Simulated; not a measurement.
The numbers below are computed, except where a source is named.
Task: The mean radii <r> (bohr) of the occupied orbitals of an atom or ion are listed with their occupations. Level of theory: Dirac Kohn-Sham, LDA (Slater exchange, Perdew-Wang correlation), spin-unpolarised, spherical densities, finite nucleus; Fermi nuclear charge, rms radius of each element as measured or else 0.836 A^(1/3) + 0.57 fm (a radial shooting solver on a logarithmic mesh with Libxc functionals).

| orbital | occ. | <r> |
|---|---|---|
| 1s1/2 | 2 | 0.01530 |
| 2s1/2 | 2 | 0.06363 |
| 2p1/2 | 2 | 0.05198 |
| 2p3/2 | 4 | 0.06127 |
| 3s1/2 | 2 | 0.1654 |
| 3p1/2 | 2 | 0.1560 |
| 3p3/2 | 4 | 0.1729 |
| 3d3/2 | 4 | 0.1498 |
| 3d5/2 | 6 | 0.1549 |
| 4s1/2 | 2 | 0.3634 |
| 4p1/2 | 2 | 0.3634 |
| 4p3/2 | 4 | 0.3986 |
| 4d3/2 | 4 | 0.4002 |
| 4d5/2 | 6 | 0.4112 |
| 4f5/2 | 6 | 0.4149 |
| 4f7/2 | 8 | 0.4208 |
| 5s1/2 | 2 | 0.7885 |
| 5p1/2 | 2 | 0.8331 |
| 5p3/2 | 4 | 0.9189 |
| 5d3/2 | 4 | 1.091 |
| 5d5/2 | 6 | 1.126 |
| 6s1/2 | 2 | 1.824 |
| 6p1/2 | 0.333333 | 2.061 |
| 6p3/2 | 0.666667 | 2.270 |
| 7s1/2 | 1 | 3.840 |

Name the element and its charge. Open shells, if any, are shared by 2j + 1.

Result: Z = 85, astatine, charge +3: At3+ in [Hg] 6p1 7s1. The 1s radius gives Z: for a bare nucleus <r> = (2 gamma + 1)/(2Z) with gamma = sqrt(1 - (Z/c)^2), 0.01511 bohr for Z = 85, and screening makes it slightly larger (0.01530 here). The occupations add up to 82, and the charge is Z minus that.

The run behind this took 0.19 s of wall time on one thread (processor not recorded).
